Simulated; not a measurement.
Values are calculated unless marked as measured or tabulated.
Problem. Valence configurations of Lr+ (all share [Rn]). Level of theory: scalar-relativistic Kohn-Sham, LDA (Slater exchange, Perdew-Wang correlation), spin-polarised, spherical densities, point nucleus; open shells are filled with parallel spins first (spin-orbit coupling, left out, can overturn this in heavy ions) (a radial shooting solver on a logarithmic mesh with Libxc functionals). Order these by energy: 5f14 6d0.5 7s1.5; 5f13 6d1 7s2; 5f13.5 6d0.5 7s2; 5f11 6d3 7s2; 5f14 6d1 7s1; 5f14 7s1 7p1; 5f14 7s1.5 7p0.5; 5f14 7s2; 5f12 6d2 7s2; 5f11 6d2.5 7s2 7p0.5.

Solution. From the lowest, in eV above it: 5f14 7s2 0.000; 5f14 6d0.5 7s1.5 1.605; 5f14 7s1.5 7p0.5 2.738; 5f14 6d1 7s1 2.965; 5f14 7s1 7p1 5.262; 5f13.5 6d0.5 7s2 6.225; 5f13 6d1 7s2 13.259; 5f12 6d2 7s2 29.779; 5f11 6d3 7s2 49.607; 5f11 6d2.5 7s2 7p0.5 52.653. NIST lists [Rn] 5f14 7s2 as the ground configuration; this level of theory agrees among the configurations tried. The energies are those of spherical high-spin densities, not of single terms.

Timing: 10 timed runs behind this took 0.4 to 0.45 s of wall time each (median 0.43 s), on one thread (processor not recorded).
